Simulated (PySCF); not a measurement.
C2H5FO2Si, SMILES C[Si@H](F)C(=O)O.

Coordinates come from a PBE-D3(BJ)/def2-SVP optimisation. The structure was generated by enumeration; whether it is a known compound was not checked. The values are those of a single conformer.

Two levels are set side by side: PBE/def2-TZVP (PySCF) and r2SCAN/def2-TZVP (PySCF). Same geometry, gas phase. Differences are taken from unrounded values.

| quantity | r2SCAN | PBE | PBE minus r2SCAN |
|---|---|---|---|
| orbital gap (eV) | 4.98 | 4.51 | -0.47 |
| highest occupied level (eV) | -6.82 | -6.53 | 0.30 |
| lowest empty level (eV) | -1.84 | -2.02 | -0.18 |
| dipole moment (D) | 0.73 | 0.74 | 0.01 |
| mean polarisability (bohr³) | 55.9 | 58.0 | 2.1 |

Rough cost on one machine, each run with all the roots and properties that it gave: r2SCAN against PBE about 4 times.
